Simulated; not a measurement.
All-electron atom: Pa in [Rn] 5f2 7s2 7d1 (not the ground configuration).

All-electron calculation, scalar-relativistic Kohn-Sham, AM05, spin-polarised, spherical densities, point nucleus; open shells are filled with parallel spins first (spin-orbit coupling, left out, can overturn this in heavy ions). Program: a radial shooting solver on a logarithmic mesh with Libxc functionals.

Energy parts (eV):
| part | energy |
|---|---|
| total | -739953.59 |
| kinetic | 867227.22 |
| electron-nucleus | -1870615.98 |
| Hartree | 275671.08 |
| exchange-correlation | -12235.90 |

Orbitals (lengths in bohr, moments of r in powers of bohr):
| orbital | occ. | eigenvalue (eV) | <r> |
|---|---|---|---|
| 1s down | 1 | -112980.2 | 0.01386 |
| 1s up | 1 | -112980.2 | 0.01386 |
| 2s up | 1 | -21041.00 | 0.05824 |
| 2s down | 1 | -21040.99 | 0.05824 |
| 2p up | 3 | -17539.91 | 0.05414 |
| 2p down | 3 | -17539.90 | 0.05414 |
| 3s up | 1 | -5294.810 | 0.1503 |
| 3s down | 1 | -5294.660 | 0.1503 |
| 3p up | 3 | -4320.814 | 0.1543 |
| 3p down | 3 | -4320.659 | 0.1543 |
| 3d up | 5 | -3463.667 | 0.1403 |
| 3d down | 5 | -3463.544 | 0.1403 |
| 4s up | 1 | -1341.512 | 0.3260 |
| 4s down | 1 | -1341.401 | 0.3260 |
| 4p up | 3 | -1023.331 | 0.3509 |
| 4p down | 3 | -1023.231 | 0.3509 |
| 4d up | 5 | -699.1544 | 0.3644 |
| 4d down | 5 | -699.0459 | 0.3644 |
| 4f up | 7 | -353.5266 | 0.3623 |
| 4f down | 7 | -353.3687 | 0.3622 |
| 5s up | 1 | -299.3050 | 0.6819 |
| 5s down | 1 | -298.7790 | 0.6813 |
| 5p up | 3 | -201.5774 | 0.7685 |
| 5p down | 3 | -200.8704 | 0.7676 |
| 5d up | 5 | -97.9827 | 0.9078 |
| 5d down | 5 | -97.0502 | 0.9063 |
| 6s up | 1 | -50.8322 | 1.504 |
| 6s down | 1 | -49.6990 | 1.508 |
| 6p up | 3 | -27.2695 | 1.843 |
| 6p down | 3 | -26.3472 | 1.855 |
| 5f up | 2 | -7.2712 | 1.539 |
| 7s up | 1 | -7.1377 | 3.757 |
| 7s down | 1 | -6.9263 | 3.811 |
| 5f down | 0 | -6.2430 | 1.568 |
| 7d up | 1 | -0.7885 | 11.05 |

The highest occupied level is 7d up at -0.789 eV. The configuration is held as typed, so some empty levels lie below it. Summed over all electrons, <r^2> = 221.0 bohr^2, which gives a Langevin (diamagnetic) susceptibility term of -175 x 10^-6 cm^3/mol. The density falls to 0.001 e/bohr^3 at r = 5.07 bohr. Spin moment in Bohr magnetons: 3.

Timing: the run behind this took 0.52 s (wall time) on one thread (processor not recorded).
